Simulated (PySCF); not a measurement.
# Computed properties of B(Cl)(NHMe)(OMe) (C2H7BClNO), SMILES CNB(Cl)OC

B(Cl)(NHMe)(OMe) (C2H7BClNO), SMILES B(Cl)(NC)OC. Coordinates come from a B3LYP-D3(BJ)/def2-SVP optimisation. One conformer was computed; it need not be the lowest. All values are computed for the isolated molecule unless a solvent is named; none is compared with measurement here.

**Structure.** The optimised structure has Cs symmetry. All 33 harmonic modes at B3LYP-D3(BJ)/def2-SVP (PySCF) are real, so it is a minimum. With heavy atoms numbered as in [B:1]([Cl:2])([NH:3][CH3:4])[O:9][CH3:10], the shortest bond between them is B1–O9 at 1.361 Å and the longest B1–Cl2 at 1.792 Å.

**Vibrations.** The strongest infrared lines (harmonic, unscaled, degenerate partners summed) lie at 1578 cm⁻¹ (328 km/mol, H 34 %, N 30 %, B 30 %), 1288 cm⁻¹ (269 km/mol, B 34 %, H 29 %, O 13 %, N 13 %, C 10 %), 1335 cm⁻¹ (259 km/mol, H 39 %, B 25 %, O 23 %, C 12 %). The softest mode is at 105 cm⁻¹ and the zero-point energy is 64.9 kcal/mol.

**Electronic structure.** HF/def2-TZVP (PySCF) places the frontier levels at -10.83 and 3.14 eV, a gap of 13.97 eV, and gives a dipole moment of 3.85 D and a mean polarisability of 57.6 bohr³. PBE/def2-TZVP (PySCF) at the same geometry gives -6.07 and -0.11 eV, so its gap is 8.01 eV narrower. An orbital gap is neither the optical nor the fundamental gap.

**Excitations.** TDDFT-CAM-B3LYP/def2-SVPD (PySCF) has S1 at 6.58 eV (188 nm, f = 0.002, dark); the most intense of the 7 singlets computed lies at 8.23 eV (f = 0.20). T1 (TDA) is at 6.40 eV. TDDFT-PBE/def2-SVPD (PySCF) puts S1 at 5.69 eV. No vertical singlet excitation falls in the visible range (under 3.1 eV).

**NMR.** GIAO shifts at PBE0/pcSseg-1 (PySCF) (non-relativistic, atoms alike by connectivity averaged): ¹³C from 33.5 to 54.1 ppm against TMS; ¹H from 2.5 to 3.8 ppm against TMS; ¹¹B at 14.4 ppm against BF3. Without spin–orbit terms, shifts of atoms bonded to Cl or Br come out too high.
